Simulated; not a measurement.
Reactions of CH₄BFO₂ (`OB(O)CF`).

Program: an electronic-structure code. Geometries: PBE0-D4/def2-TZVP. ΔE: electronic, gas phase. CBS: MP2 limit from def2 TZ/QZ plus the TZ coupled-cluster correction, frozen cores. This one scheme is used for every species. Functionals use def2-TZVPP. def2 core potentials past Kr. For Ge, I outer-core shells are correlated without core-valence functions, which leaves a few kJ/mol of doubt a bond. Scalar relativity is left out up to krypton. Each species was taken in one conformer, which may not be the lowest.

| reaction | CCSD(T)/CBS(def2) (kcal/mol) |
| --- | --- |
| `OB(O)CF` + `C[SiH2]O` → `C[SiH2]OB(O)O` + fluoromethane | -35.6 |
| `OB(O)CF` + NH₃ → `NB(O)O` + fluoromethane | -24.9 |
| `OB(O)CF` + `O=CCO` → `O=CCOCF` + `OBO` | 6.7 |
| `OB(O)CF` + `CCCO` → `CCCOCF` + `OBO` | ? |
| `OB(O)CF` + `CS[Si]N` → `CSB(O)CF` + `N[Si]O` | 6.2 |
| `OB(O)CF` + `[OH][GeH3]` → `OB(O)[O][GeH3]` + fluoromethane | -36.3 |
| `OB(O)CF` + `ICCI` → `OB(O)CI` + `FCCI` | -5.0 |
| `OB(O)CF` + CH₃OH → `COB(O)O` + fluoromethane | ? |

(1) Fill in the missing values. (Estimate.)

Largest T1 diagnostic: 0.014, for `O=CCO`.

Answers

(1) The calculation gave: `OB(O)CF` + `CCCO` → `CCCOCF` + `OBO`: +3.0 kcal/mol; `OB(O)CF` + CH₃OH → `COB(O)O` + fluoromethane: -34.5 kcal/mol.

Wall-clock times of runs on species here: PBE0-D4/def2-TZVP vibrational analysis (16 runs), 7.5 s to 2.7 min each. They ran on 2 to 4 threads of various AMD EPYC, Arm Neoverse and Intel Xeon processors (where recorded). Some shared hosts; development build.
